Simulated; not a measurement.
Bi XIX, configuration [Kr] 4d10 4f14 5s2 5p3.

Calculated with a radial shooting solver on a logarithmic mesh with Libxc functionals: scalar-relativistic Kohn-Sham, PBE, spin-polarised, spherical densities, finite nucleus; open shells are filled with parallel spins first (spin-orbit coupling, left out, can overturn this in heavy ions); Fermi nuclear charge, rms radius 5.5211 fm.

Energy parts (hartree):
part                       energy
total                 -21409.0799
kinetic                24279.3717
electron-nucleus      -52540.9807
Hartree                 7232.2592
exchange-correlation    -379.7302

Orbitals (lengths in bohr, moments of r in powers of bohr; r(90%) holds 90 % of the orbital's charge):
orbital	occ.	eigenvalue (hartree)	r(90%)	<r>
1s up	1	-3345.151	0.0290	0.01580
1s down	1	-3345.127	0.0290	0.01580
2s up	1	-613.2828	0.103	0.06648
2s down	1	-613.2702	0.103	0.06648
2p up	3	-527.0129	0.0988	0.06053
2p down	3	-526.9931	0.0988	0.06053
3s up	1	-159.0356	0.252	0.1715
3s down	1	-159.0206	0.252	0.1715
3p up	3	-134.3660	0.260	0.1736
3p down	3	-134.3489	0.260	0.1736
3d up	5	-109.5679	0.244	0.1573
3d down	5	-109.5510	0.244	0.1573
4s up	1	-47.46125	0.538	0.3760
4s down	1	-47.43192	0.538	0.3759
4p up	3	-39.34158	0.579	0.4006
4p down	3	-39.30952	0.579	0.4004
4d up	5	-30.05086	0.621	0.4186
4d down	5	-30.01229	0.619	0.4179
4f up	7	-19.80202	0.671	0.4282
4f down	7	-19.75373	0.666	0.4263
5s up	1	-19.08706	1.08	0.7739
5s down	1	-18.87817	1.08	0.7724
5p up	3	-16.44651	1.18	0.8429
5p down	0	-16.22811	1.19	0.8432

The highest occupied level is 5p up at -447.53 eV. Spin moment in Bohr magnetons: 3. The density falls to 0.001 e/bohr^3 at r = 1.79 bohr. The electron density at the nucleus is 3.214e+06 e/bohr^3 (large components only). Summed over all electrons, <r^2> = 10.74 bohr^2, which gives a Langevin (diamagnetic) susceptibility term of -8.51 x 10^-6 cm^3/mol. The spin density at the nucleus is -35.71 e/bohr^3 (1s -13.84, 2s 3.97, 3s 5.46, 4s 1.57, 5s -32.87). For comparison, the ionisation energy in NIST's Atomic Spectra Database is 464 eV (theoretical). In exact Kohn-Sham theory the highest level is minus the ionisation energy, but local and semilocal functionals leave it too shallow, through self-interaction and a potential that decays too fast; potentials with the right tail come closer.

Time and hardware: the calculation behind this took 0.32 s (wall time) on one thread of Arm Neoverse N1. The host was shared with other jobs, which can slow a run.
